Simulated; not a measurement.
Lr65+, configuration [Kr] 4d2.

All-electron calculation, scalar-relativistic Kohn-Sham, LDA (Slater exchange, VWN5 correlation), spin-polarised, spherical densities, finite nucleus; open shells are filled with parallel spins first (spin-orbit coupling, left out, can overturn this in heavy ions); Fermi nuclear charge, rms radius 5.95 fm (estimated from 0.836 A^(1/3) + 0.57 fm). Program: a radial shooting solver on a logarithmic mesh with Libxc functionals.

Energy parts (eV):
| part | energy |
|---|---|
| total | -921397.30 |
| kinetic | 1167603.03 |
| electron-nucleus | -2231874.71 |
| Hartree | 153683.08 |
| exchange-correlation | -10808.70 |

Orbitals (lengths in bohr, moments of r in powers of bohr; <r^-3> diverges for s and p1/2; r(90%) holds 90 % of the orbital's charge):
| orbital | occ. | eigenvalue (eV) | <r^-3> | <r> | <r^4> | r(90%) |
|---|---|---|---|---|---|---|
| 1s up | 1 | -157647.1 | - | 0.01143 | 1.047e-07 | 0.0215 |
| 1s down | 1 | -157646.9 | - | 0.01143 | 1.047e-07 | 0.0215 |
| 2s up | 1 | -34059.81 | - | 0.04790 | 0.00001341 | 0.0753 |
| 2s down | 1 | -34056.27 | - | 0.04789 | 0.00001341 | 0.0753 |
| 2p up | 3 | -27822.24 | 78190 | 0.04629 | 0.00001394 | 0.0760 |
| 2p down | 3 | -27818.99 | 78200 | 0.04629 | 0.00001394 | 0.0760 |
| 3s up | 1 | -11705.74 | - | 0.1228 | 0.0004487 | 0.180 |
| 3s down | 1 | -11703.20 | - | 0.1228 | 0.0004484 | 0.180 |
| 3p up | 3 | -9997.416 | 20540 | 0.1290 | 0.0005769 | 0.193 |
| 3p down | 3 | -9994.635 | 20550 | 0.1290 | 0.0005761 | 0.193 |
| 3d up | 5 | -8810.744 | 2037 | 0.1176 | 0.0004393 | 0.181 |
| 3d down | 5 | -8807.269 | 2037 | 0.1176 | 0.0004388 | 0.181 |
| 4s up | 1 | -5545.691 | - | 0.2458 | 0.006446 | 0.348 |
| 4s down | 1 | -5536.694 | - | 0.2458 | 0.006448 | 0.348 |
| 4p up | 3 | -4919.953 | 7216 | 0.2620 | 0.008502 | 0.374 |
| 4p down | 3 | -4911.074 | 7212 | 0.2620 | 0.008511 | 0.374 |
| 4d up | 2 | -4448.154 | 713.3 | 0.2598 | 0.008673 | 0.378 |
| 4d down | 0 | -4439.225 | 713.2 | 0.2599 | 0.008686 | 0.378 |
| 5s up | 0 | -3213.267 | - | 0.4171 | 0.05074 | 0.579 |
| 5s down | 0 | -3208.433 | - | 0.4175 | 0.05093 | 0.579 |
| 5p up | 0 | -2924.761 | 3305 | 0.4431 | 0.06553 | 0.618 |
| 5p down | 0 | -2920.463 | 3296 | 0.4436 | 0.06580 | 0.618 |

The highest occupied level is 4d up at -4448.2 eV. The electron density at the nucleus is 1.773e+07 e/bohr^3 (large components only). For comparison, the ionisation energy in NIST's Atomic Spectra Database is 4540 eV (theoretical). In exact Kohn-Sham theory the highest level is minus the ionisation energy, but local and semilocal functionals leave it too shallow, through self-interaction and a potential that decays too fast; potentials with the right tail come closer. Spin moment in Bohr magnetons: 2.

The calculation behind this took 0.26 s of wall time on one thread (processor not recorded).
